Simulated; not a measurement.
Initial-state core-level shifts of neutral astatine when its valence configuration changes from [Hg] 6p5. Method: scalar-relativistic Kohn-Sham, PBEsol, spin-unpolarised, spherical densities, finite nucleus; Fermi nuclear charge, rms radius 5.5391 fm; computed with a radial shooting solver on a logarithmic mesh with Libxc functionals. Shifts are changes of the shell-averaged eigenvalues in eV (positive: less bound); the change of the density at the nucleus, which sets a Mossbauer isomer shift, is in e/bohr^3, on a base of 3.802e+06.

valence                      2p       3p       4p       4d  density at nucleus
[Xe] 4f14 5d10 6s1 6p6   -1.699   -1.718   -1.718   -1.715              -457.2
[Xe] 4f13 5d10 6s2 6p6  -24.424  -26.884  -22.080  -21.463              +399.2
[Xe] 4f14 5d9 6s2 6p6    -6.964   -6.795   -6.606   -6.597              +114.9

Time and hardware: 4 timed runs behind this took 0.2 s of wall time each, on one thread (processor not recorded).
